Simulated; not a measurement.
All-electron atom: Sm I in [Xe] 4f6 6s2. Method: scalar-relativistic Kohn-Sham, PBE, spin-polarised, spherical densities, finite nucleus; open shells are filled with parallel spins first (spin-orbit coupling, left out, can overturn this in heavy ions); Fermi nuclear charge, rms radius 5.0819 fm; computed with a radial shooting solver on a logarithmic mesh with Libxc functionals.

X-ray form factor f0, the Fourier transform of the density (f0(0) = 62):

sin(theta)/lambda (1/angstrom)  f0 (electrons)
0.05                                    60.589
0.1                                     57.516
0.15                                    54.125
0.2                                     50.710
0.25                                    47.333
0.3                                     44.117
0.4                                     38.509
0.5                                     33.972
0.6                                     30.206
0.8                                     24.293
1                                       20.204
1.25                                    16.971
1.5                                     14.750
2                                       11.025

The calculation behind this needed 0.23 s of wall time on one thread (processor not recorded).
